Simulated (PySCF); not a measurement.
Structure problem from calculated spectra and properties.

Formula: CH14GeNPSi3.

- Rotational structure: rotational constants A, B, C: 0.977, 0.605, 0.498 GHz [PBE0-D3(BJ)/def2-SVP]
- 1H NMR: chemical shifts (computed TMS as zero) by class: 5.68 (2 H), 5.25 (2 H), 4.88 (3 H), 4.27 (3 H), 1.72 (2 H), 0.28 (2 H) ppm [GIAO KT2/pcSseg-1]
- Polarisability: 154.4 au [CAM-B3LYP/def2-SVPD]
- 13C NMR: chemical shifts (computed TMS as zero) by class: -4.6 (1 C) ppm [GIAO KT2/pcSseg-1]
- Triplet: lowest triplet excitation (Tamm–Dancoff): 5.50 eV [TDA CAM-B3LYP/def2-SVPD]
- Valence photoelectron: vertical ionisation energy: 8.81 eV [ΔSCF CAM-B3LYP/def2-SVPD]

Gas-phase values; electronic properties from PySCF, density fitting. Levels stand in brackets. Isolated species at its PBE0-D3(BJ)/def2-SVP geometry (one conformer only). The calculation is non-relativistic and has no spin–orbit coupling, an omission that weighs most on germanium. NMR values are class means; diastereotopic atoms form classes of their own.

**Question.** What is the compound? Reason from the data.

**Answer.** Numbering: `[SiH3:1][CH2:2][GeH2:3][N:4]([SiH3:5])[SiH2:6][PH2:7]`. The one carbon: sp3 carbon bound to silicon [C2] (-4.6 ppm). Hydrogen classes from least to most shielded: 2 H on an SiH2 silicon, Si6 (5.68 ppm, a mean of values up to 0.6 ppm apart in this geometry), 2 H on a germanium bonded to C, N and 2 H, Ge3 (5.25 ppm), 3 H on an SiH3 silicon, Si5 (4.88 ppm), 3 H on an SiH3 silicon, Si1 (4.27 ppm), 2 H on a three-coordinate phosphorus, P7 (1.72 ppm, a mean of values up to 0.6 ppm apart in this geometry), 2 H on an sp3 carbon bound to silicon, C2 (0.28 ppm, a mean of values up to 0.5 ppm apart in this geometry). The first electron is taken from the HOMO, whose largest Löwdin shares are 0.35 on the three-coordinate phosphorus, 0.25 on the nitrogen bridging silicon atoms, 0.12 on the SiH2 silicon and 0.07 on an Si–H hydrogen. The optimised geometry has point group C1 and is an asymmetric top. Structure: `[SiH3][CH2][GeH2][N]([SiH3])[SiH2]P`. The assignments are read from this structure; whether some other isomer fits the data as well wasn't checked. NMR values of atoms bound to Ge lack the spin–orbit term that these neighbours bring.

Shape of the structure used: `[SiH3:1][CH2:2][GeH2:3][N:4]([SiH3:5])[SiH2:6][PH2:7]`: Si1–C2–Ge3–N4 -39°, C2–Ge3–N4–Si5 -72°, Ge3–N4–Si6–P7 -119°, H–P7–Si6–N4 -74°, H–P7–Si6–N4 -167°.

Wall time of the runs with 21 atoms in the input: KT2/pcSseg-1 NMR shielding, 70 s; TDDFT CAM-B3LYP/def2-SVPD, 7 min; PBE0-D3(BJ)/def2-SVP geometry optimisation, 7.8 min. They ran on one thread (processor not recorded). The times give a sense of scale, and aren't a controlled comparison.
